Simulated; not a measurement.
Computed with an electronic-structure code on PBE0-D4/def2-TZVP structures; ΔE is electronic, products minus reactants. CCSD(T)/CBS is the MP2 limit (def2-TZVPP, def2-QZVPP) plus CCSD(T) − MP2 in def2-TZVPP, frozen cores. This one scheme is used for every species.

`BCl` + `CC(C)=CCl` → `B/C(C)=C/Cl` + `CCl`  (formal exchange of groups at a B–Cl bond)

`BCl`:

```xyz
4

B     0.101   -0.060   -0.097
Cl   -1.049    0.617    1.008
H    -0.017   -1.205   -0.399
H     0.965    0.647   -0.511
```

`CC(C)=CCl`:

Z-matrix (Å, degrees):
```
C
C 1 1.490
H 1 1.095 2 110.3
H 1 1.095 2 110.3 3 117.5
H 1 1.089 2 112.3 3 -121.2
C 2 1.496 1 116.4 3 -58.7
C 2 1.328 1 124.4 3 121.3
H 6 1.091 2 112.1 1 -180.0
H 6 1.095 2 110.6 1 -59.0
H 6 1.095 2 110.6 1 59.0
Cl 7 1.726 2 124.8 1 -0.0
H 7 1.082 2 122.6 1 180.0
```

`B/C(C)=C/Cl`:

```xyz
11

B    -1.424   -0.776    0.096
C    -0.125    0.032    0.010
C     1.238   -0.579   -0.109
C    -0.304    1.362    0.051
Cl    0.970    2.506   -0.026
H    -2.470   -0.202    0.192
H    -1.406   -1.972    0.069
H     1.177   -1.666   -0.139
H     1.747   -0.236   -1.015
H     1.875   -0.292    0.733
H    -1.280    1.823    0.138
```

`CCl`:

Cartesian coordinates in Å:
```
C -0.008 -0.016 -0.145
Cl 0.086 0.174 1.615
H 1.000 0.011 -0.552
H -0.601 0.800 -0.551
H -0.478 -0.970 -0.367
```

```json
{"species": "`BCl`", "CCSD(T)/CBS(def2) energy (Eh)": "-485.78909"}
{"species": "`CC(C)=CCl`", "CCSD(T)/CBS(def2) energy (Eh)": "-616.18997"}
{"species": "`B/C(C)=C/Cl`", "CCSD(T)/CBS(def2) energy (Eh)": "-602.30775"}
{"species": "`CCl`", "CCSD(T)/CBS(def2) energy (Eh)": "-499.63220"}
```

Work out ΔE.

ΔE = (-602.30775) + (-499.63220) − (-485.78909) − (-616.18997) = 0.03911 Eh = +24.5 kcal/mol.

Largest T1 diagnostic among the species: 0.012.

From PBE to PBE0 (25 % exact exchange), in def2-TZVPP and without D4, ΔE moves by +1.2 kcal/mol.

Wall-clock times of runs on species here (4 to 12 atoms): PBE0-D4/def2-TZVPP single point (4 runs), 0.55 to 3.1 s each on 2 to 4 threads; PBE0-D4/def2-TZVP relaxation (4 runs), 3.1 to 23 s each on 2 to 4 threads; CCSD(T)/def2-QZVPP single point (2 runs), 6.5 to 28 s each on 2 threads; CCSD(T)/def2-TZVPP single point (4 runs), 1.1 s to 2.8 min each on 2 to 4 threads. They ran on Arm Neoverse V2 or Intel Xeon 6975P-C (where recorded). Some hosts were shared, and the program was a development build.
